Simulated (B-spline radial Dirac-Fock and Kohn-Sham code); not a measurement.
**Neutral polonium: differential elastic cross section for positrons at 2.7 keV**

These are calculated numbers from a B-spline atomic structure program; the model is relativistic (Dirac) partial waves in the static field of the Dirac-Fock atom, without polarisation or absorption potentials.

Input of the calculation (task.json; shells as n, l, electrons):

```json
{"items": [{
  "Z": 84,
  "q": 0,
  "cfg": [[1, 0, 2], [2, 0, 2], [2, 1, 6], [3, 0, 2], [3, 1, 6], [3, 2, 10], [4, 0, 2], [4, 1, 6], [4, 2, 10], [4, 3, 14], [5, 0, 2], [5, 1, 6], [5, 2, 10], [6, 0, 2], [6, 1, 4]],
  "A": 209,
  "rrms": 5.5628,
  "do": "elastic",
  "energies": [[2700.0, 1]],
  "theta": [0, 10, 20, 30, 40, 50, 60, 70, 80, 90, 100, 110, 120, 130, 140, 150, 160, 170, 180]
}]}
```

Run with: `python xray2_run.py task.json out`

```tsv
θ (°)	dσ/dΩ (Å²/sr)
0	72.4
10	2.84
20	0.384
30	0.126
40	0.0548
50	0.0289
60	0.0173
70	0.0114
80	0.00810
90	0.00606
100	0.00475
110	0.00386
120	0.00325
130	0.00282
140	0.00252
150	0.00231
160	0.00217
170	0.00209
180	0.00207
```

Question: What integrated cross sections go with this distribution?

Answer: The total elastic cross section is 1.87 Å², the first transport cross section 0.102 Å² and the second, weighted with (3/2) sin²θ, 0.201 Å². The mean deflection is ⟨1 − cos θ⟩ = 0.0548, and 1.2 % of the collisions scatter beyond 90°.
